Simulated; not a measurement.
Correlation energies from several functionals, in hartree. Species: Mc [Rn] 5f14 6d10 7s2 7p3; Yb+ [Xe] 4f14 6s1; Sn4+ [Kr] 4d10; Cs [Xe] 6s1. Calculated with a radial shooting solver on a logarithmic mesh with Libxc functionals: non-relativistic Kohn-Sham, exchange-only B88, spin-polarised, spherical densities, point nucleus. Every spin shell is full or empty, so the densities are truly spherical. Functionals are evaluated on that one density, not self-consistently.

functional       Mc      Yb+     Sn4+       Cs
PW92        -12.515  -7.0690  -4.5796  -5.2559
VWN5        -12.562  -7.0988  -4.5999  -5.2783
PZ          -12.532  -7.0721  -4.5778  -5.2566
PBEsol      -8.4574  -4.6055  -2.8750  -3.3387
LYP         -6.3885  -3.7073  -2.4021  -2.7790
AM05        -11.882  -6.6412  -4.2713  -4.9023
SCAN        -7.6669  -4.1671  -2.5177  -2.9510
r2SCAN      -7.6688  -4.1851  -2.5312  -2.9700
B95         -9.5371  -5.0899  -3.1223  -3.6112
Tao-Mo      -7.4816  -4.0046  -2.4609  -2.8548

Run times: 4 timed runs behind this took 0.26 to 0.46 s of wall time each, on one thread (processor not recorded).
